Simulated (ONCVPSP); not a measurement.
# Np (Z = 93), ONCV: configuration errors across variants

```json
{"Element": "neptunium (Np)", "Generator": "ONCVPSP 4.0.1", "Type": "optimised norm-conserving Vanderbilt (ONCV)", "Functional": "LDA (Perdew-Zunger)", "Relativity": "scalar-relativistic", "Frozen core": "[Xe] 4f14 5d10", "Valence charge": "15", "Reference configuration": "5f4 6s2 6p6 6d1 7s2", "Partial waves": "6s+7s: rc 2.05 bohr, ncon 4, nbas 8, qcut 5.6 1/bohr, 2 projectors; 6p: rc 2.45 bohr, ncon 4, nbas 9, qcut 5.4 1/bohr, 1 projector; 6d: rc 2.75 bohr, ncon 5, nbas 8, qcut 3.3 1/bohr, 3 projectors, debl 1 Ha; 5f: rc 1.60 bohr, ncon 3, nbas 8, qcut 10.3 1/bohr, 2 projectors, debl 0.5 Ha", "Local potential": "polynomial inside 1.00 bohr (lpopt 5, dvloc0 0 Ha)", "Core correction": "polynomial model core, fcfact 0.55"}
```

All-electron excitation energies from the reference (eV): (1) 5f4 6s2 6p6 6d1 7s1 7.048; (2) 5f4 6s2 6p6 6d1 7s0 19.605; (3) 5f4 6s2 6p5 6d1 7s2 28.599.

2 further variants failed, have other tests or too few solved ones, and are left out.

A true bound ghost makes a file unfit for plane-wave use even where its test errors are small: the radial tests pick states by their node count and pass the ghost by.

Errors AE − PS in meV (a dash: test not solved or not reliable):

```csv
change,(1),(2),(3),bound ghosts,GHOST(+) flags above zero
base,-4.0,-11,-51,"s, p","s, d, f"
"d: ncon 4, nbas 7",-4.0,-11,-50,"s, p","s, d, f"
s: rc 3.02,-4.7,-15,-51,"s, p","d, f"
f: debl 0.6,-4.0,-11,-51,"s, p","s, d, f"
"core correction Teter function, fcfact 2.75, rcfact 1.25",-3.9,-10,-47,"s, p","s, d, f"
"local potential polynomial inside 1.00 bohr (lpopt 5, dvloc0 5.5 Ha)",-4.0,-11,-52,"s, p",d
f: nbas 7,-4.0,-11,-51,"s, p","s, d, f"
"local potential polynomial inside 1.55 bohr (lpopt 2, dvloc0 4 Ha)",-4.0,-11,-50,none,s
```

Task: Give the same row for: f: rc 1.88.

Result: -4.1, -11, -50; bound ghosts: s, p; GHOST(+) flags above zero: s, d, f.

Run times: 9 timed runs behind this needed 4.9 to 5.4 s of wall time each (median 5 s), on one thread (processor not recorded).
